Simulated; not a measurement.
Reactions of CH7FO2Si2 (`C[SiH](O)[SiH](O)F`).

Calculated with an electronic-structure code (gas phase, PBE0-D4/def2-TZVP geometries, no zero-point term in ΔE). CCSD(T)/CBS is the MP2 limit (def2-TZVPP, def2-QZVPP) plus CCSD(T) − MP2 in def2-TZVPP, frozen cores. This one scheme is used for every species. Functionals use def2-TZVPP. B3LYP here is the variant with VWN-RPA as its local correlation; programs differ in this. Elements past krypton have def2 core potentials. For Br, Ge, Sn outer-core shells are correlated without core-valence functions, which leaves a few kJ/mol of doubt a bond. Scalar relativity is left out up to krypton. Each species was taken in one conformer, which may not be the lowest.

| reaction | PBE-D4 (kcal/mol) | ωB97X-V (kcal/mol) | B3LYP-D4 (kcal/mol) | HF/CBS(def2) (kcal/mol) | CCSD(T)/CBS(def2) (kcal/mol) |
| --- | --- | --- | --- | --- | --- |
| `C[Si@H](O)[Si@H](O)F` + H–F → `O[Si@H](F)[Si@H](O)F` + CH₄ | -32.5 | -34.9 | -35.6 | -40.4 | -33.9 |
| `C[Si@H](O)[Si@H](O)F` + `ClCCl` → `O[SiH](F)CCl` + `C[SiH](O)Cl` | -44.0 | -48.4 | -47.7 | -53.2 | -50.0 |
| `C[Si@H](O)[Si@H](O)F` + `N[SiH3]` → `C[SiH](N)O` + `O[SiH](F)[SiH3]` | -7.0 | -7.2 | -6.9 | -7.7 | -7.8 |
| `C[Si@H](O)[Si@H](O)F` + `S[SiH2]Cl` → `O[SiH](F)S[SiH2]Cl` + `C[SiH2]O` | -18.0 | -20.3 | -20.2 | -22.6 | -21.6 |
| `C[Si@H](O)[Si@H](O)F` + `[OH][Sn]([Cl])([Cl])[Br]` → `C[Si@@H](O)[Si@H](O)Cl` + `[OH][Sn]([F])([Cl])[Br]` | 16.4 | 17.7 | 18.6 | 20.7 | 18.5 |
| `C[Si@H](O)[Si@H](O)F` + `[OH][GeH2][OH]` → `C[SiH](O)[O][GeH2][OH]` + `O[SiH2]F` | -31.0 | -36.9 | -36.9 | -43.0 | -38.2 |
| `C[Si@H](O)[Si@H](O)F` + `O[SiH2]O` → `C[SiH](O)O[SiH2]O` + `O[SiH2]F` | -29.6 | -35.6 | -35.8 | -43.0 | -36.9 |
| `C[Si@H](O)[Si@H](O)F` + `O[SiH2]C#[C][GeH2][OH]` → `[OH][GeH2][C]#C[SiH](O)F` + `C[SiH](O)[SiH2]O` | -0.8 | -0.9 | -0.8 | -1.0 | -1.2 |
| `C[Si@H](O)[Si@H](O)F` + `NN[SiH3]` → `O[SiH](F)N[SiH3]` + `C[SiH](N)O` | -74.1 | -80.4 | -80.7 | -89.1 | -85.4 |
| `C[Si@H](O)[Si@H](O)F` + `CBO` → `CBO[SiH](O)F` + `C[SiH2]O` | -23.9 | -29.9 | -30.0 | -39.4 | -31.6 |

Largest T1 diagnostic: 0.013, for `O[Si@H](F)[Si@H](O)F`.

Wall times of runs on species here (2 to 14 atoms): PBE-D4/def2-TZVPP single point (28 runs), 0.2 to 7.5 s each on 2 to 4 threads, plus one NVIDIA H100 GPU for 6 of the runs; PBE0-D4/def2-TZVP vibrational analysis (19 runs), 1.2 s to 5 min each on 2 to 4 threads, plus one NVIDIA H100 GPU for one of the runs. They ran on various AMD EPYC and Arm Neoverse processors (where recorded). Some hosts and some GPUs were shared, and the program was a development build.
